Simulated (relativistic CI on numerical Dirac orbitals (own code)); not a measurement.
# Level scheme of Rg LV

Method of calculation: Dirac-Coulomb-Breit CI, separate exchange-only KLI orbitals for each configuration, model QED (radiative potential, 1s self-energy scaled to tabulated hydrogen-like ionisation energies up to Z = 110 and extrapolated), unscaled Slater integrals (own radial code, finite nucleus).

CI space (outside the closed core [Ar] 3d10): 4s2.4p6.4d10.4f11, 4s2.4p6.4d9.4f12, 4s2.4p6.4d8.4f13, 4s2.4p6.4d10.4f10.5s, 4s2.4p6.4d10.4f9.5s2, 4s2.4p5.4d10.4f12, 4s2.4p6.4d10.4f10.5p, 4s2.4p6.4d10.4f9.5s.5p, 4s2.4p6.4d9.4f11.5s, 4s2.4p6.4d10.4f10.5d, 4s2.4p4.4d10.4f13, 4s2.4p6.4d9.4f10.5s2, 4s.4p6.4d10.4f12, 4s2.4p6.4d10.4f9.5p2, 4s2.4p5.4d9.4f13, 4s2.4p6.4d10.4f10.6s, 4p6.4d10.4f13, 4s.4p6.4d9.4f13, 4s.4p5.4d10.4f13, 4s.4p6.4d10.4f11.5s, 4p6.4d10.4f12.5s, 4p6.4d10.4f12.5p, 4p6.4d10.4f11.5s2. Levels of other configurations are missing.

The lowest level is 4s2.4p6.4d10.4f11 4I°_15/2, with 74 % of that term; Hund's rules for 4s2.4p6.4d10.4f11 give 4I° with J = 15/2, in agreement.

| No. | Configuration | Term | J | E (eV) | % | Next component (%) | Landé g | Lifetime (s) |
| --- | --- | --- | --- | --- | --- | --- | --- | --- |
| 1 | 4s2.4p6.4d10.4f11 | 4I° | 15/2 | 0.0000 | 74 | 24 2K° | 1.154 |  |
| 2 | 4s2.4p6.4d10.4f11 | 2G° | 9/2 | 5.8251 | 47 | 34 4F° | 1.138 |  |
| 3 | 4s2.4p6.4d10.4f11 | 2H° | 11/2 | 8.4524 | 50 | 38 4G° | 1.134 | 7.37e-01 |
| 4 | 4s2.4p6.4d10.4f11 | 2P° | 3/2 | 9.6933 | 39 | 37 2D° | 1.163 |  |
| 5 | 4s2.4p6.4d10.4f11 | 2D° | 5/2 | 17.4192 | 59 | 17 4D° | 1.149 | 1.81e-02 |
| 6 | 4s2.4p6.4d10.4f11 | 2F° | 7/2 | 21.7086 | 50 | 19 4D° | 1.144 | 5.35e-02 |
| 7 | 4s2.4p6.4d10.4f11 | 4I° | 13/2 | 35.1362 | 91 | 8 2K° | 1.084 | 1.40e-06 |
| 8 | 4s2.4p6.4d10.4f11 | 2H° | 9/2 | 40.7722 | 40 | 37 4F° | 1.038 | 2.10e-06 |
| 9 | 4s2.4p6.4d10.4f11 | 4G° | 11/2 | 42.2829 | 38 | 37 2H° | 1.119 | 4.46e-06 |
| 10 | 4s2.4p6.4d10.4f11 | 4F° | 7/2 | 42.8496 | 62 | 33 2G° | 1.101 | 1.87e-06 |
| 11 | 4s2.4p6.4d10.4f11 | 2K° | 15/2 | 43.6226 | 52 | 24 2L° | 1.059 | 3.24e-06 |
| 12 | 4s2.4p6.4d10.4f11 | 4S° | 3/2 | 43.8696 | 49 | 25 2D° | 1.318 | 2.22e-06 |
| 13 | 4s2.4p6.4d10.4f11 | 4G° | 9/2 | 46.6551 | 69 | 15 4F° | 1.153 | 1.88e-06 |
| 14 | 4s2.4p6.4d10.4f11 | 2D° | 5/2 | 47.4482 | 54 | 30 4F° | 1.151 | 4.43e-06 |
| 15 | 4s2.4p6.4d10.4f11 | 2P° | 1/2 | 49.3030 | 77 | 23 4D° | 0.501 | 3.44e-06 |
| 16 | 4s2.4p6.4d10.4f11 | 2I° | 13/2 | 50.1295 | 70 | 29 2K° | 1.025 | 1.92e-05 |
| 17 | 4s2.4p6.4d10.4f11 | 2I° | 11/2 | 51.0865 | 46 | 40 2H° | 1.027 | 5.10e-06 |
| 18 | 4s2.4p6.4d10.4f11 | 2L° | 17/2 | 52.1228 | 100 |  | 1.049 | 5.40e-05 |
| 19 | 4s2.4p6.4d10.4f11 | 4D° | 3/2 | 52.5502 | 43 | 39 2D° | 0.984 | 2.00e-06 |
| 20 | 4s2.4p6.4d10.4f11 | 2F° | 5/2 | 53.3833 | 36 | 32 4G° | 0.897 | 2.10e-06 |
| 21 | 4s2.4p6.4d10.4f11 | 4D° | 7/2 | 53.3852 | 65 | 13 4G° | 1.286 | 3.23e-06 |
| 22 | 4s2.4p6.4d10.4f11 | 2H° | 9/2 | 59.0027 | 58 | 36 2G° | 0.981 | 1.21e-05 |
| 23 | 4s2.4p6.4d10.4f11 | 2G° | 7/2 | 65.2200 | 78 | 16 2F° | 0.947 | 7.54e-06 |
| 24 | 4s2.4p6.4d10.4f11 | 4I° | 11/2 | 73.3962 | 70 | 24 2H° | 0.998 | 8.36e-07 |
| 25 | 4s2.4p6.4d10.4f11 | 4I° | 9/2 | 77.2721 | 42 | 32 2G° | 0.970 | 1.19e-06 |
| 26 | 4s2.4p6.4d10.4f11 | 2F° | 5/2 | 77.4367 | 90 | 4 2D° | 0.859 | 4.56e-06 |
| 27 | 4s2.4p6.4d10.4f11 | 4F° | 5/2 | 81.9242 | 49 | 34 2D° | 1.012 | 1.09e-06 |
| 28 | 4s2.4p6.4d10.4f11 | 4F° | 3/2 | 82.2794 | 33 | 31 2P° | 1.141 | 1.11e-06 |
| 29 | 4s2.4p6.4d10.4f11 | 2G° | 7/2 | 82.5210 | 51 | 35 4G° | 0.959 | 1.58e-06 |
| 30 | 4s2.4p6.4d10.4f11 | 2K° | 13/2 | 82.8732 | 63 | 29 2I° | 0.979 | 1.84e-06 |

Energies count from the lowest computed level; ° marks odd parity; lifetimes are radiative, by E1, M1, E2, M2 decay to levels of this space only; some are left blank where a channel outside the calculation adds to the decay or the decay crosses a small, uncertain gap.

The mean weight of the leading LS term, summed over parents, in these 30 levels is 58 %, and that of the leading jj configuration (from the same eigenvectors) 98 %, so jj coupling describes them better and the LS labels are nominal.

At this charge energies of transitions that change n are usually good to better than 1 %, and those within a shell (Δn = 0) to a few per cent.

LS names give the leading component of a level, which can be under half, so a name can repeat, a term be missing and a line seem to break the LS rules.

Time and hardware: the run behind this took 15 s (wall time) on one thread (processor not recorded).
